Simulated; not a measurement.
Program: an electronic-structure code.

input.yaml

```yaml
crystal:
  periodic: [false, false, false]
  atoms:
    - { symbol: Zr, position_ang: [-0.187204, -0.329014, -0.837364] }
    - { symbol: Cl, position_ang: [1.553918, -1.69428, 0.135804] }
    - { symbol: F, position_ang: [-0.061006, -0.912489, -2.65674] }
    - { symbol: F, position_ang: [-1.989996, -0.817574, -0.410043] }
    - { symbol: F, position_ang: [0.09762, 1.561669, -1.106377] }
    - { symbol: H, position_ang: [0.606, 0.123653, 1.957985] }
    - { symbol: O, position_ang: [-0.097227, 0.554073, 1.43234] }
    - { symbol: H, position_ang: [0.077894, 1.514062, 1.484295] }
basis:
  gaussian: { orbitals: def2-SVP }
hamiltonian:
  xc: revpbe
neb:
  order_check: false
  images: 4
  f_tol: 0.05
  max_iterations: 8
  climbing: false
  final_atoms:
    - { symbol: Zr, position_ang: [-0.50432431, 0.07637259, -0.7344375] }
    - { symbol: Cl, position_ang: [2.41273205, -0.65266251, 0.3901475] }
    - { symbol: F, position_ang: [-0.40014293, -1.70832034, -1.43762881] }
    - { symbol: F, position_ang: [-2.33320614, 0.57515323, -0.99825835] }
    - { symbol: F, position_ang: [0.48619366, 1.3907115, -1.72548528] }
    - { symbol: H, position_ang: [1.44582657, -0.30445931, 1.23361888] }
    - { symbol: O, position_ang: [-0.29507656, 0.20029966, 1.23990751] }
    - { symbol: H, position_ang: [-0.81200334, 0.42300517, 2.03203604] }
  initial_path: idpp
  relax_end_points: true
```

Run as:

```bash
$ dft run input.yaml --threads 2 --pin off --max-ram 3072MiB --backend cpu --events-out ev --progress --plain --runs-dir out
```

Problem. Does this input run?

Solution. The program refused the input.

```
Error: invalid value for `basis.gaussian`: such a run doesn't read neb.relax_end_points; remove what it names
```

Cost: the revPBE/def2-SVP path search behind this (8 atoms in its input) lasted 0.04 s of wall time on 2 threads of AMD EPYC 7R43 (Zen 3). The host was shared, and the program was a development build.
